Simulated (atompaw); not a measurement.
# How hard is this Th (Z = 90) PAW (atompaw) potential?

Th (Z = 90), PAW, made with atompaw 4.2.0.5 (LDA (PW92), scalar-relativistic). Core [Xe] 4f14 5d10, reference 5f0 6s2 6p6 6d2 7s1 7p1. Waves: 6s (bound): rc 2.35 bohr; 7s (bound): rc 3.00 bohr; 6p (bound): rc 3.00 bohr; 7p (bound): rc 2.65 bohr; 6d (bound): rc 3.00 bohr; 6d channel at 3.2 Ry: rc 3.00 bohr; 5f (bound, empty): rc 3.00 bohr; 5f channel at 1.65 Ry: rc 3.00 bohr. Local part: vpsmatchnc scheme with l = 4 at -0.5 Ry, radius 2.35 bohr. Core correction: smooth core density matched at 2.40 bohr. Augmentation charge: gaussian compensation charge, radius 2.70 bohr; PAW radius 3.00 bohr; waves and projectors: custom rrkj vanderbiltortho.

The pseudo-atom Hamiltonian at the reference potential is diagonalised in spherical Bessel functions j_l(qr) that vanish at 20 bohr, with q² up to the cutoff. All-electron valence levels (Ry): 6s -3.4905, 7s -0.3961, 6p -1.8206, 7p -0.1439, 6d -0.3120, 5f -0.3884.

Task: How do the lowest levels (Ry) of each channel move with the cutoff, and are there ghosts?

Result:

| cutoff (Ry) | s #1 | s #2 | s #3 | p #1 | p #2 | p #3 | p #4 | d #1 | d #2 | f #1 | f #2 | Σ f·Δε (mRy) |
| --- | --- | --- | --- | --- | --- | --- | --- | --- | --- | --- | --- | --- |
| 8 | -3.4841 | -0.3960 | -0.0318 | -1.8189 | -0.1343 | 0.0280 | 0.1626 | -0.3064 | 0.0196 | 0.0711 | 0.1528 | 44.4 |
| 10 | -3.4897 | -0.3961 | -0.0318 | -1.8204 | -0.1385 | 0.0266 | 0.1600 | -0.3113 | 0.0194 | -0.3067 | 0.0727 | 9.9 |
| 12 | -3.4903 | -0.3961 | -0.0321 | -1.8204 | -0.1415 | 0.0256 | 0.1582 | -0.3119 | 0.0194 | -0.3799 | 0.0727 | 4.2 |
| 15 | -3.4903 | -0.3961 | -0.1025 | -1.8206 | -0.1435 | 0.0250 | 0.1573 | -0.3119 | 0.0194 | -0.3881 | 0.0727 | 1.3 |
| 18 | -3.4904 | -1.2350 | -0.3961 | -1.8206 | -0.1438 | 0.0249 | 0.1572 | -0.3120 | 0.0194 | -0.3881 | 0.0727 | 0.5 |
| 21 | -3.4905 | -1.9357 | -0.3961 | -1.8206 | -0.1439 | 0.0249 | 0.1572 | -0.3120 | 0.0194 | -0.3883 | 0.0727 | 0.2 |
| 25 | -3.4905 | -2.5517 | -0.3961 | -1.8206 | -0.4998 | -0.1438 | 0.0249 | -0.3120 | 0.0194 | -0.3884 | 0.0727 | 0.2 |
| 400 | -4.4917 | -3.4905 | -0.3961 | -2.4008 | -1.8206 | -0.1439 | 0.0249 | -0.3120 | 0.0193 | -0.3884 | 0.0727 | 0.0 |

Result: ghost states, extra bound levels that the all-electron valence spectrum of the same l lacks: s at -61.1 eV, p at -32.7 eV (a true bound ghost makes a file unfit for plane-wave use); 10 mRy is reached at 10 Ry and 1 mRy at 18 Ry.

Timing: the atompaw run behind this took 18 s of wall time on one thread (processor not recorded).
